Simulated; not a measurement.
Born–Oppenheimer molecular dynamics of C₂H₉FOSi₂ (15 atoms, charge 0, multiplicity 1). It starts from a relaxed structure.

All numbers below come from RKS PBE0/STO-3G.

```json
{
  "ensemble": "NVT, Nosé–Hoover chain",
  "time step": "0.5 fs",
  "steps asked": "250",
  "set temperature": "200 K",
  "thermostat": "time constant 100 fs, chain length 3 (defaults)",
  "seed": "942112"
}
```

First frame:

```xyz
15
Properties=species:S:1:pos:R:3
C -0.238 -0.718 1.907
Si 0.927 -0.715 0.434
O 0.691 -2.104 -0.555
Si 0.600 1.084 -0.883
C -1.195 1.183 -1.526
F -2.172 1.107 -0.514
H -0.127 -1.628 2.507
H -1.284 -0.650 1.593
H -0.033 0.134 2.563
H 2.278 -0.711 0.973
H 0.856 -2.879 0.082
H 1.464 1.054 -2.042
H 0.895 2.296 -0.154
H -1.323 2.132 -2.093
H -1.362 0.365 -2.262
```

Problem. What does the run give?

Solution. The run went to its last step.

- steps done: 250
- time covered: 125 fs
- mean temperature over the second half: 123 K
- spread of the potential energy over the second half: 2.7 meV per atom
- mean potential energy of the second half above the start: 13.9 meV per atom

The conserved energy stayed within 0.25 meV per atom of its start (net change 0.16 meV per atom), so the integration is sound. The mean temperature of the second half is 38 % below the set value. A run of 0.12 ps of so small a system gives no equilibrium averages. Limits of this set-up: minimal basis.

Problem. What happens to the structure?

Solution. The same pairs are bonded in the first frame and the last. Pairs count as bonded within 1.25 times the sum of covalent radii (0.12 Å more for H–H). Another seed would give other details.

Problem. How do temperature and energy run in time?

Solution. 
| time (fs) | T (K) | potential energy less start (eV) | conserved less start (meV/atom) |
| --- | --- | --- | --- |
| 0 | 200 | 0.000 | 0.00 |
| 4 | 112 | 0.150 | 0.10 |
| 8 | 51 | 0.253 | 0.17 |
| 12 | 95 | 0.180 | 0.13 |
| 16 | 100 | 0.172 | 0.15 |
| 20 | 133 | 0.118 | 0.10 |
| 24 | 120 | 0.140 | 0.09 |
| 28 | 50 | 0.262 | 0.19 |
| 32 | 85 | 0.204 | 0.16 |
| 36 | 113 | 0.158 | 0.12 |
| 40 | 98 | 0.186 | 0.13 |
| 44 | 131 | 0.132 | 0.06 |
| 48 | 100 | 0.189 | 0.12 |
| 52 | 79 | 0.229 | 0.17 |
| 56 | 130 | 0.146 | 0.08 |
| 60 | 108 | 0.188 | 0.12 |
| 64 | 124 | 0.166 | 0.13 |
| 68 | 134 | 0.155 | 0.14 |
| 72 | 72 | 0.266 | 0.22 |
| 76 | 101 | 0.220 | 0.15 |
| 80 | 145 | 0.150 | 0.08 |
| 84 | 117 | 0.204 | 0.14 |
| 88 | 142 | 0.167 | 0.10 |
| 92 | 116 | 0.218 | 0.16 |
| 96 | 98 | 0.255 | 0.19 |
| 100 | 153 | 0.166 | 0.08 |
| 104 | 148 | 0.180 | 0.07 |
| 108 | 116 | 0.240 | 0.13 |
| 112 | 137 | 0.211 | 0.17 |
| 116 | 121 | 0.245 | 0.23 |
| 120 | 102 | 0.282 | 0.21 |
| 124 | 143 | 0.215 | 0.10 |

Time of the run: 12 min on 1 thread of Arm Neoverse V1, on a shared host, peak memory 0.11 GiB.
